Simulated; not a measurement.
All-electron atom: Cm4+ in [Rn] 5f6 (the NIST ground configuration). All-electron calculation, scalar-relativistic Kohn-Sham, B86b exchange with PBE correlation, spin-polarised, spherical densities, point nucleus; open shells are filled with parallel spins first (spin-orbit coupling, left out, can overturn this in heavy ions). Program: a radial shooting solver on a logarithmic mesh with Libxc functionals.

Radial electron density D(r) = 4 pi r^2 rho(r):

r (bohr),D(r) (e/bohr),spin D(r)
0.0005226,12.26,-0.0000237
0.0006036,14.82,-0.0000286
0.0006971,17.86,-0.0000343
0.0008115,21.68,-0.0000414
0.0009372,25.97,-0.0000493
0.001082,30.98,-0.0000584
0.00125,36.79,-0.0000689
0.001455,43.87,-0.0000813
0.001681,51.51,-0.0000945
0.001941,60.07,-0.000109
0.002241,69.49,-0.000124
0.002589,79.66,-0.000140
0.003014,90.95,-0.000157
0.00348,101.9,-0.000172
0.004019,112.5,-0.000187
0.004642,122.3,-0.000199
0.005404,131.0,-0.000211
0.006241,137.0,-0.000221
0.007208,140.3,-0.000233
0.008324,140.5,-0.000252
0.009613,137.9,-0.000288
0.01119,132.7,-0.000357
0.01292,127.3,-0.000471
0.01493,123.3,-0.000653
0.01724,123.3,-0.000923
0.02007,129.4,-0.00133
0.02318,141.7,-0.00183
0.02677,158.5,-0.00244
0.03091,175.8,-0.00312
0.0357,188.2,-0.00374
0.04156,190.7,-0.00390
0.048,182.0,-0.00253
0.05543,166.9,0.00283
0.06402,154.1,0.0174
0.07452,152.5,0.0537
0.08607,164.1,0.124
0.0994,179.8,0.251
0.1148,185.3,0.455
0.1326,171.6,0.740
0.1543,142.8,1.10
0.1782,120.5,1.43
0.2058,117.2,1.62
0.2377,128.8,1.55
0.2768,136.2,1.15
0.3196,123.2,0.564
0.3691,94.32,0.0689
0.4263,65.97,0.0327
0.4923,50.29,0.731
0.5731,45.81,2.25
0.6619,43.57,4.04
0.7644,37.63,5.54
0.8828,29.27,6.26
1.028,21.59,6.00
1.187,16.66,5.01
1.371,13.02,3.67
1.583,9.556,2.34
1.828,6.158,1.28
2.128,3.212,0.571
2.458,1.413,0.222
2.839,0.4982,0.0716
3.278,0.1367,0.0192
3.817,0.02555,0.00385
4.408,0.003723,0.000664
5.09,0.0003760,0.0000867

D(r) has 4 maxima, at r = 0.00781, 0.0396, 0.112, 0.272 bohr, and minima at 0.0162, 0.0705, 0.196 bohr, inside which lie 1.83, 10.82, 30.23 electrons.

Timing: the calculation behind this needed 0.36 s of wall time on one thread (processor not recorded).
